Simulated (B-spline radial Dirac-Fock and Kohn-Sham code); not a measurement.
# Electron momentum distribution of Fm⁷⁺: Compton profiles

System: the Fm⁷⁺ ion in the configuration [Rn] 5f7.

The run's input, task.json:

```json
{"items": [{
  "Z": 100,
  "q": 7,
  "cfg": [[1, 0, 2], [2, 0, 2], [2, 1, 6], [3, 0, 2], [3, 1, 6], [3, 2, 10], [4, 0, 2], [4, 1, 6], [4, 2, 10], [4, 3, 14], [5, 0, 2], [5, 1, 6], [5, 2, 10], [5, 3, 7], [6, 0, 2], [6, 1, 6]],
  "A": 257,
  "rrms": 5.8852,
  "do": ["scatter"],
  "s": [0.0, 0.05, 0.1, 0.15, 0.2, 0.25, 0.3, 0.35, 0.4, 0.45, 0.5, 0.6, 0.7, 0.8, 0.9, 1.0, 1.1, 1.2, 1.4, 1.6, 1.8, 2.0, 2.5, 3.0, 3.5, 4.0, 5.0, 6.0],
  "pz": [0, 0.1, 0.14, 0.2, 0.28, 0.4, 0.56, 0.79, 1.1, 1.6, 2.2, 3.2, 4.5, 6.3, 8.9, 13.0, 18.0, 25.0, 35.0, 50.0, 71.0],
  "hv_scatter": [1000, 5000, 10000, 20000, 30000, 50000, 200000, 1000000]
}]}
```

Launch: `python xray_run.py task.json out`

Level of theory: the impulse approximation on relativistic Hartree-Fock (Dirac-Fock) wave functions, averaged over the configuration; a radial finite-basis atomic code. pz is in atomic units of momentum; subshell profiles are per electron, for a selection of subshells; open shells are spread over both j values by their weights.

| pz | J total | J 3s1/2 | J 5d5/2 | J 5f7/2 | J 6p3/2 |
| --- | --- | --- | --- | --- | --- |
| 0.79 | 7.693 | 0.0510 | 0.122 | 0.124 | 0.279 |
| 1.1 | 7.090 | 0.0506 | 0.122 | 0.124 | 0.214 |
| 1.6 | 6.089 | 0.0498 | 0.119 | 0.122 | 0.0987 |
| 2.2 | 5.238 | 0.0483 | 0.110 | 0.112 | 0.0314 |
| 3.2 | 4.156 | 0.0451 | 0.0770 | 0.0787 | 0.0219 |
| 4.5 | 2.900 | 0.0396 | 0.0318 | 0.0354 | 0.00975 |
| 6.3 | 2.036 | 0.0310 | 0.00760 | 0.00822 | 0.00251 |
| 8.9 | 1.424 | 0.0191 | 0.00565 | 0.00222 | 0.00180 |
| 13 | 0.7914 | 0.00762 | 0.00198 | 0.00184 | 0.000309 |
| 18 | 0.4370 | 0.00404 | 0.000467 | 0.000765 | 0.000237 |
| 25 | 0.2215 | 0.00375 | 0.000398 | 0.000158 | 6.11e-05 |
| 35 | 0.1005 | 0.00186 | 0.000160 | 1.72e-05 | 1.87e-05 |
| 50 | 0.03948 | 0.000301 | 2.55e-05 | < 1e-6 | 1.34e-05 |
| 71 | 0.01513 | 0.000119 | 2.39e-06 | < 1e-6 | 3.90e-06 |

Question: What is the peak value J(0), and which subshell contributes most to it?

Answer: J(0) = 8.344. The 6p3/2 subshell gives the largest part, 15 %.

Mean momentum ⟨p⟩ by subshell (a.u.): 1s1/2 132, 2s1/2 46.8, 2p1/2 60.3, 2p3/2 45.6, 3s1/2 22.8, 3p1/2 27.1, 3p3/2 22.7, 3d3/2 27.2, 3d5/2 26.0, 4s1/2 12.3, 4p1/2 13.8, 4p3/2 12.1, 4d3/2 13.6, 4d5/2 13.1, 4f5/2 14.5, 4f7/2 14.3, 5s1/2 6.38, 5p1/2 6.89, 5p3/2 6.06, 5d3/2 6.27, 5d5/2 6.04, 5f5/2 5.46, 5f7/2 5.36, 6s1/2 2.99, 6p1/2 3.12, 6p3/2 2.71.

Values without a named source are computed, but for edge energies of neutral atoms, which are taken from tables.
